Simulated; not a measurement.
Someone proposes this structure and relaxes it. [SH2]+, start shape: linear.

```xyz
3

S      0.0000     0.0000     0.0000
H      0.0000     0.0000     1.3117
H      0.0000     0.0000    -1.3117
```
Charge +1, spin multiplicity 2.

### Question
Where does a relaxation with PBE0-D3(BJ)/def2-TZVP, unrestricted as run take it?

### Answer
After 4 energy evaluations the energy has fallen by 1.64 kcal/mol and the intended bonds are there, in a shape that is linear. The end point (D∞h): saddle of order 2, 1698i, 1102i cm⁻¹. The lowest imaginary mode moves mainly H2, H3. The symmetry of the start probably held the run here.
Displaced along the imaginary mode, the structure relaxes by a further 65.7 kcal/mol and now the bonds are those of the previous point, in a shape that is bent, 93° (now against before: sorted bond angles differing by up to 87°). The end point (C2v): minimum.

Final distances S1–H2 1.363 Å, S1–H3 1.363 Å; angles at S1 93°.

At the end point <S²> = 0.76. At the first point: This linear structure has bending modes that are not degenerate, as happens for one component of a Π or Δ state; one real determinant describes such a state only in part. At the first point: The multiplicity was held at 2; other spin states were not compared, and one may lie lower. Bonds are judged by distance (1.2 times the sum of covalent radii, 1.32 for bridging hydrogen, 1.5 where pieces are held stiffly; atoms across a flat four-ring of two O, N, S or halogen bridges, and doubly bridged s-block atoms, are not joined).
